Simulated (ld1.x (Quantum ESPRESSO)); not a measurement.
# Scattering properties, TM potential for Ac

```
Element                 : actinium
Generator               : ld1.x (Quantum ESPRESSO) 7.5
Type                    : norm-conserving Troullier–Martins (Kleinman–Bylander form)
Functional              : PBEsol
Relativity              : fully relativistic
Frozen core             : [Xe] 4f14 5d10
Valence charge          : 11
Reference configuration : 6s2 6p6 6d1 7s2 7p0
Partial waves           : 6s (bound): rc 2.80 bohr; 6d (bound): rc 3.95 bohr; 5f channel at 0.2 Ry: rc 3.05 bohr; 6p (bound): rc 2.00 bohr
Local potential         : the p channel
Core correction         : a·sin(br)/r model core inside 1.70 bohr
```

Open shells are filled in proportion to 2j + 1 (rel_dist='average').

Occupied shells without a wave of their own: 7s. They enter only through the test configuration that unscreens the potential, and ld1.x also counts them in the model core charge.

The phase is arctan(r·u′/u) with u = r·R(r), unwrapped; energies in Ry, scanned from -5 to 5 Ry. A pole is an energy at which the radial function vanishes at the test radius. The pseudo phase is shifted by a multiple of π to meet the all-electron one at the reference energy, and phase errors are pseudo minus all-electron; the curves can meet again beyond the range given. Levels narrower than the energy grid can be missing from the lists of poles. n/a: not evaluated, since a narrow level or a reset projector energy made the automatic matching unsafe.

Q: For each channel, where are the poles, and over which energies does the pseudopotential scatter like the atom?

A:

| channel | radius (bohr) | reference energy (Ry) | poles, all-electron | poles, pseudo | unbroken range about the reference energy with phases within 0.05 rad | phase error 1 Ry above the reference energy (rad) |
| --- | --- | --- | --- | --- | --- | --- |
| s | 4.29 | -2.97 | 0.47, 4.02 | 0.26, 2.91 | n/a | n/a |
| p1/2 | 4.29 | -1.85 | -1.83, 1.05, 4.77 | -1.47, 1.26, 4.84 | not even at the reference energy | -3.108 |
| p3/2 | 4.29 | -1.35 | -1.32, 1.42 | -1.47, 1.26, 4.84 | not even at the reference energy | -0.048 |
| d3/2 | 4.29 | -0.18 | 0.09, 2.71 | 0.09, 2.58 | below 1.0 | -0.015 |
| d5/2 | 4.29 | -0.16 | 0.16, 2.81 | 0.16, 2.64 | below 1.0 | -0.016 |
| f5/2 | 4.29 | 0.20 | 0.05, 1.89 | 0.02, 1.18, 3.73 | 0.1 to 0.4 | -0.326 |
| f7/2 | 4.29 | 0.20 | 0.09, 1.92 | 0.08, 1.39, 3.75 | 0.1 to 0.5 | -0.230 |

A Bessel basis up to 400 Ry misses an occupied level by 1.47 Ry, so cutoffs and ghosts were not judged. The potential misses its own reference levels by up to 4.8 eV, so it is not fit for use. ld1.x takes every shell without a wave as core, so the model core holds the 7s electrons as well and exchange and correlation see them twice. This cancels in the reference configuration, but the file is broken for other ones, and its errors say nothing about a proper core correction.

Phases in the p1/2 channel:

```
E (Ry)  all-electron   pseudo
 -5.00         1.462   -1.680
 -4.74         1.459   -1.683
 -4.48         1.455   -1.687
 -4.22         1.451   -1.690
 -3.96         1.447   -1.695
 -3.70         1.442   -1.700
 -3.44         1.436   -1.705
 -3.18         1.430   -1.712
 -2.92         1.422   -1.719
 -2.66         1.413   -1.728
 -2.40         1.401   -1.740
 -2.14         1.382   -1.754
 -1.88         1.187   -1.778
 -1.62        -1.756   -1.861
 -1.36        -1.789   -4.866
 -1.10        -1.826   -4.935
 -0.84        -1.879   -4.987
 -0.58        -1.973   -5.062
 -0.32        -2.188   -5.206
 -0.06        -2.949   -5.613
  0.20        -4.131   -6.817
  0.46        -4.489   -7.487
  0.72        -4.622   -7.692
  0.98        -4.697   -7.789
  1.24        -4.750   -7.850
  1.50        -4.798   -7.898
  1.76        -4.852   -7.943
  2.02        -4.926   -7.997
  2.28        -5.063   -8.077
  2.54        -5.462   -8.238
  2.80        -6.804   -8.797
  3.06        -7.455  -10.238
  3.32        -7.635  -10.679
  3.58        -7.716  -10.815
  3.84        -7.764  -10.882
  4.10        -7.797  -10.924
  4.36        -7.822  -10.954
  4.62        -7.843  -10.978
  4.88        -7.862  -10.999
```

The run behind this took 6.3 s (wall time) on one thread (processor not recorded).
